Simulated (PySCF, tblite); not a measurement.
Isomers of C5H14FNSi2, one GFN2-xTB conformer each. Single-point energies are computed at PBE0/pcSseg-1 (PySCF, gas phase, no added dispersion term), electronic only.

```tsv
SMILES	GFN2-xTB relative energy (kJ/mol)
C[C@H]([SiH3])N([SiH2]F)C1CC1	100.6
CC[Si@@H](N[SiH3])C1(F)CC1	243.6
CC[C@@H]1C[C@H]1N([SiH3])[SiH2]F	0.0
C[Si@H](F)N(C[SiH3])C1CC1	128.2
F[SiH2]CN(C[SiH3])C1CC1	200.9
F[SiH2]N(CC[SiH3])C1CC1	99.3
```

Conformers: `[CH3:1][C@H:2]([SiH3:3])[N:4]([SiH2:5][F:6])[CH:7]1[CH2:8][CH2:9]1` with C1–C2–N4–Si5 65°, C2–N4–Si5–F6 23°, C2–N4–C7–C8 90°; `[CH3:1][CH2:2][Si@@H:3]([NH:4][SiH3:5])[C:6]1([F:7])[CH2:8][CH2:9]1` with C1–C2–Si3–N4 82°, C2–Si3–N4–Si5 -44°, C2–Si3–C6–F7 -168°; `[CH3:1][CH2:2][C@@H:3]1[CH2:4][C@H:5]1[N:6]([SiH3:7])[SiH2:8][F:9]` with C1–C2–C3–C4 153°, C4–C5–N6–Si7 -88°, C5–N6–Si8–F9 170°; `[CH3:1][Si@H:2]([F:3])[N:4]([CH2:5][SiH3:6])[CH:7]1[CH2:8][CH2:9]1` with C1–Si2–N4–C5 142°, Si2–N4–C5–Si6 90°, Si2–N4–C7–C8 -73°; `[F:1][SiH2:2][CH2:3][N:4]([CH2:5][SiH3:6])[CH:7]1[CH2:8][CH2:9]1` with F1–Si2–C3–N4 89°, Si2–C3–N4–C5 -55°, C3–N4–C5–Si6 -67°, C3–N4–C7–C8 149°; `[F:1][SiH2:2][N:3]([CH2:4][CH2:5][SiH3:6])[CH:7]1[CH2:8][CH2:9]1` with F1–Si2–N3–C4 -71°, Si2–N3–C4–C5 83°, N3–C4–C5–Si6 -176°, Si2–N3–C7–C8 58°.

Problem. What does PBE0/pcSseg-1 give for the same structures?

Solution. 
| SMILES | PBE0/pcSseg-1 E (Eh) | PBE0/pcSseg-1 (kJ/mol) | GFN2-xTB (kJ/mol) | point group |
| --- | --- | --- | --- | --- |
| CC[C@@H]1C[C@H]1N([SiH3])[SiH2]F | -931.88949 | 0.0 | 0.0 | C1 |
| C[Si@H](F)N(C[SiH3])C1CC1 | -931.87162 | 46.9 | 128.2 | C1 |
| F[SiH2]N(CC[SiH3])C1CC1 | -931.86847 | 55.2 | 99.3 | C1 |
| C[C@H]([SiH3])N([SiH2]F)C1CC1 | -931.84938 | 105.3 | 100.6 | C1 |
| CC[Si@@H](N[SiH3])C1(F)CC1 | -931.84616 | 113.8 | 243.6 | C1 |
| F[SiH2]CN(C[SiH3])C1CC1 | -931.82605 | 166.6 | 200.9 | C1 |

Both levels put the same isomer lowest; measured from each level's own lowest isomer, the values differ by up to 129.8 kJ/mol (CC[Si@@H](N[SiH3])C1(F)CC1: 243.6 against 113.8). As drawn, the highest has an Si–C bond, which the lowest lacks. Neighbours about 10 kJ/mol apart or less (C[Si@H](F)N(C[SiH3])C1CC1 and F[SiH2]N(CC[SiH3])C1CC1; C[C@H]([SiH3])N([SiH2]F)C1CC1 and CC[Si@@H](N[SiH3])C1(F)CC1) can change places with a better method, another conformer or zero-point energy.

Problem. Which frontier levels, dipoles and rotational constants go with these structures?

Solution. 
| SMILES | HOMO (eV, PBE0/pcSseg-1) | LUMO (eV) | dipole (D) | A, B, C (MHz) |
| --- | --- | --- | --- | --- |
| CC[C@@H]1C[C@H]1N([SiH3])[SiH2]F | -6.83 | 0.52 | 2.45 | 1609, 711.9, 568.7 |
| C[Si@H](F)N(C[SiH3])C1CC1 | -6.18 | 0.63 | 2.25 | 1361, 970.8, 634.5 |
| F[SiH2]N(CC[SiH3])C1CC1 | -6.91 | 0.77 | 2.08 | 1326, 703.4, 499.7 |
| C[C@H]([SiH3])N([SiH2]F)C1CC1 | -6.27 | 0.27 | 2.58 | 1595, 871.0, 696.7 |
| CC[Si@@H](N[SiH3])C1(F)CC1 | -7.23 | 0.35 | 1.52 | 1555, 742.5, 560.9 |
| F[SiH2]CN(C[SiH3])C1CC1 | -6.17 | 0.29 | 2.15 | 1279, 839.7, 561.0 |

Problem. What happens when harmonic zero-point energies from GFN2-xTB frequencies are added?

Solution. 
| SMILES | ZPE (kJ/mol) | electronic (kJ/mol) | with ZPE (kJ/mol) |
| --- | --- | --- | --- |
| CC[C@@H]1C[C@H]1N([SiH3])[SiH2]F | 462.5 | 0.0 | 0.0 |
| C[Si@H](F)N(C[SiH3])C1CC1 | 464.7 | 46.9 | 49.1 |
| F[SiH2]N(CC[SiH3])C1CC1 | 461.9 | 55.2 | 54.6 |
| C[C@H]([SiH3])N([SiH2]F)C1CC1 | 461.2 | 105.3 | 104.0 |
| CC[Si@@H](N[SiH3])C1(F)CC1 | 462.6 | 113.8 | 113.9 |
| F[SiH2]CN(C[SiH3])C1CC1 | 458.5 | 166.6 | 162.6 |

The zero-point energies span 6.2 kJ/mol. The order is unchanged.

Wall time of the runs with 23 atoms in the input: PBE0/pcSseg-1 NMR shielding in PySCF (6 runs), 96 s to 3.2 min each. They ran on one thread of Arm Neoverse N1 or Intel Xeon at 2.5 GHz. Each time covers all that its run computed. The hosts were shared with other jobs.
